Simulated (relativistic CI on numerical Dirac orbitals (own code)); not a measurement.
## Radial parameters of Cf XVI

These numbers are calculated, not measured: Dirac-Coulomb-Breit CI, KLI orbitals optimised for each configuration, a model potential for QED, unscaled Slater integrals (own radial code, finite nucleus).

Slater integrals F^k, G^k are unscaled and averaged over j, outside the closed core [Xe] 4f14 5d10; ζ comes from projecting the Hamiltonian with its Breit term on Σ l·s of the shell.

- 5f3.6s2: F^2(5f,5f) = 115900, F^4(5f,5f) = 78115, F^6(5f,5f) = 58346, ζ(5f) = 5167.2 cm⁻¹; <r>(5f) = 0.8879, <r^2>(5f) = 0.8992 (bohr units).
- 5f2.6s2.6p: F^2(5f,5f) = 116780, F^4(5f,5f) = 78754, F^6(5f,5f) = 58848, ζ(5f) = 5402.3, F^2(5f,6p) = 79142, G^2(5f,6p) = 39875, G^4(5f,6p) = 32531, ζ(6p) = 136550 cm⁻¹; <r>(5f) = 0.8809, <r^2>(5f) = 0.8849, <r>(6p) = 1.257, <r^2>(6p) = 1.754 (bohr units).
- 5f3.6s.6p: F^2(5f,5f) = 116200, F^4(5f,5f) = 78334, F^6(5f,5f) = 58519, ζ(5f) = 5294.1, G^3(5f,6s) = 51248, F^2(5f,6p) = 78937, G^2(5f,6p) = 40036, G^4(5f,6p) = 32607, G^1(6s,6p) = 104550, ζ(6p) = 133170 cm⁻¹; <r>(5f) = 0.8856, <r^2>(5f) = 0.8944, <r>(6s) = 1.124, <r^2>(6s) = 1.4, <r>(6p) = 1.261, <r^2>(6p) = 1.767 (bohr units).

Averages of the first 10 configurations, taken without configuration mixing, which lowers the lowest level and can move excited configurations by several eV; other configurations of the list can lie among them:

| Configuration | Parity | States | Average energy above the lowest level (eV) |
| --- | --- | --- | --- |
| 5f3.6s2 | odd | 364 | 14.1 |
| 5f2.6s2.6p | odd | 546 | 24.2 |
| 5f3.6s.6p | even | 4368 | 57.2 |
| 5f5 | odd | 2002 | 81.9 |
| 5f4.6s | even | 2002 | 47.1 |
| 5f2.6s.6p2 | even | 2730 | 69.2 |
| 5f.6s2.6p.6d | even | 840 | 91.9 |
| 5f2.6s2.6d | even | 910 | 79.5 |
| 5f2.6s2.5g | even | 1638 | 128.0 |
| 5f.6s2.6p.7s | even | 168 | 122.0 |

The calculation behind this took 1.7 s of wall time on one thread of Intel Xeon 6975P-C (Granite Rapids). The host was shared, so the time is rough.
